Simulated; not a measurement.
A geometry optimisation was started from the structure below. W(O)2(OH)2 (intended: SMILES [O]=[W](=[O])([OH])[OH]), flat 2D drawing taken as the geometry.

```xyz
7

W     -0.0002     0.2396     0.0000
O     -0.0002     2.0190     0.0000
O     -0.0002    -1.5399     0.0000
O     -1.7797     0.2396     0.0000
H     -2.2630    -0.5976     0.0000
O      1.7792     0.2396     0.0000
H      2.2641    -0.6002     0.0000
```
Charge 0, spin multiplicity 1.

Question: Where does a relaxation with B3LYP (VWN5)/def2-TZVP with def2 ECPs, restricted as run take it?

Answer: After 7 energy evaluations the energy has fallen by 76.1 kJ/mol and the intended bonds are there. The end point (C2v): saddle of order 2, 461i, 157i cm⁻¹. The lowest imaginary mode moves mainly O2, O3. The symmetry of the start probably held the run here.
Displaced along the imaginary mode, the structure relaxes by a further 492.2 kJ/mol and now the bonds are those of the previous point (now against before: O–W 1.72/1.89 against 1.76/1.81/1.92 Å; sorted bond angles differing by up to 70°). The end point (Cs): minimum.

Final geometry:
```xyz
7

W      0.0001     0.2430     0.3410
O      0.0004     1.7741     1.1172
O     -0.0002    -0.9872     1.5362
O     -1.5573     0.1065    -0.7293
H     -2.1877    -0.6207    -0.7239
O      1.5574     0.1059    -0.7293
H      2.1875    -0.6216    -0.7239
```

Another start of this set ends 1.90 kJ/mol lower at this level (same bonds; that end against this one: another conformation or arrangement; C2). Spin–orbit coupling is left out, which matters for heavy atoms. Bonds are judged by distance (1.2 times the sum of covalent radii, 1.32 for bridging hydrogen, 1.5 where pieces are held stiffly; atoms across a flat four-ring of two O, N, S or halogen bridges, and doubly bridged s-block atoms, are not joined).
